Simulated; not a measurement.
Question: Charge is removed step by step from the 5d down level of neutral bismuth, starting from [Xe] 4f14 5d(up 5, down 5) 6s2 6p3. Code: a radial shooting solver on a logarithmic mesh with Libxc functionals. Model: non-relativistic Kohn-Sham, PBE, spin-polarised, spherical densities, point nucleus; open shells are filled with parallel spins first (spin-orbit coupling, left out, can overturn this in heavy ions); relativity is left out, which matters for an element this heavy. At the starting occupation the eigenvalue is -30.545 eV. Estimate the energy to remove one whole electron from this level, the eigenvalue at the end, and how far E(n) bends from a straight line.

Answer: Delta-SCF 36.716 eV; final eigenvalue -43.166 eV; the deviation from the straight line is -1.580 eV at 0.5 electron removed, the largest on the grid computed. Slater's transition state (half an electron removed) gives 36.646 eV. Integrating minus the eigenvalue over the occupation (Janak's theorem) gives 36.716 eV. The mean slope of the eigenvalue, de/dn, is 12.6 eV per electron.

Time and hardware: 5 timed runs behind this took 0.23 to 0.24 s of wall time each (median 0.23 s), on one thread (processor not recorded).
